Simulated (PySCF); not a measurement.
Work out the structure from these simulated measurements.

Formula: C3H10OSi3.

| Quantity | Value |
| --- | --- |
| 1H NMR | chemical shifts (computed TMS as zero) by class: 9.78 (1 H), 7.40 (1 H), 6.96 (1 H), 4.01 (1 H), 3.60 (6 H) ppm [GIAO PBE0/pcSseg-1] |
| Rotational structure | rotational constants A, B, C: 1.308, 1.236, 0.922 GHz [GFN2-xTB] |
| Dipole | 3.01 D [PBE0/def2-SVPD] |
| NMR, other nuclei | isotropic shieldings of nuclei other than C and H, by class: -362 (1 O), 432 (1 Si), 457 (2 Si) ppm [GIAO PBE0/pcSseg-1] |
| Triplet | lowest triplet excitation (Tamm–Dancoff): 3.13 eV [TDA PBE0/def2-SVPD] |
| 13C NMR | chemical shifts (computed TMS as zero) by class: 203.7 (1 C), 159.3 (1 C), 154.4 (1 C) ppm [GIAO PBE0/pcSseg-1] |
| UV, first state | lowest singlet excitation: 3.64 eV (341 nm, f = 0.001) [TDDFT PBE0/def2-SVPD] |
| UV, strongest line | among the 8 lowest singlet transitions: S5 at 6.20 eV (200 nm, f = 0.138) [TDDFT PBE0/def2-SVPD] |
| Polarisability | 128.7 au [PBE0/def2-SVPD] |

Gas-phase values; electronic properties from PySCF, density fitting. Levels stand in brackets. Geometry: GFN2-xTB, one conformer, isolated molecule. GFN2-xTB frequencies show an imaginary mode (40i cm⁻¹), so this geometry is no minimum at that level. NMR values are class means; diastereotopic atoms form classes of their own.

Question: Propose a structure and show how it fits.

Answer: Numbering: `[CH2:1]=[C:2]([CH:3]=[O:4])[SiH:5]([SiH3:6])[SiH3:7]`. Its formula, C3H10OSi3, gives 2 degrees of unsaturation: 0 rings and 2 π bonds in the structure found. 3 carbons fall into 3 classes; from least to most shielded: aldehyde carbon [C3] (203.7 ppm), fully substituted alkene carbon [C2] (159.3 ppm), terminal =CH2 carbon [C1] (154.4 ppm). Hydrogen classes from least to most shielded: 1 H on an aldehyde carbon, C3 (9.78 ppm), 1 H on a terminal =CH2 carbon, C1 (7.40 ppm), 1 H on a terminal =CH2 carbon, C1 (6.96 ppm), 1 H on an SiH silicon, Si5 (4.01 ppm), 6 H on 2 SiH3 silicons, Si6/Si7 (3.60 ppm). The other shieldings belong to: -362 ppm, aldehyde oxygen [O4]; 432 ppm, SiH silicon [Si5]; 457 ppm, SiH3 silicon [Si6/Si7]. S1 is mainly HOMO→LUMO (weight 0.95); the largest Löwdin shares of the orbital it empties are 0.48 on the aldehyde oxygen, 0.14 on the aldehyde carbon, 0.11 on the fully substituted alkene carbon and 0.08 on the formyl hydrogen, of the orbital it fills 0.30 on the terminal =CH2 carbon, 0.22 on the aldehyde oxygen, 0.20 on the aldehyde carbon and 0.16 on the fully substituted alkene carbon. The optimised geometry has point group Cs and is an asymmetric top. Structure: `C=C(C=O)[SiH]([SiH3])[SiH3]`. Computed isomers that give other values at the same levels: `CC1=CO[SiH2][Si@H]1[SiH3]` (13C chemical shifts (computed TMS as zero) by class: 161.1 (1 C), 109.5 (1 C), 17.8 (1 C) ppm). The assignments are read from this structure; whether some other isomer fits the data as well wasn't checked.

Conformer computed: `[CH2:1]=[C:2]([CH:3]=[O:4])[SiH:5]([SiH3:6])[SiH3:7]`: C1–C2–C3–O4 180°, C1–C2–Si5–Si6 115°.

Wall-clock times with 17 atoms in the input: PBE0/pcSseg-1 NMR shielding (2 runs), 1.7 to 1.8 min each; TDDFT PBE0/def2-SVPD, 2.2 min. They ran on one thread of AMD EPYC or Intel Xeon at 2.5 GHz. The times give a sense of scale, and aren't a controlled comparison. The hosts were shared with other jobs.
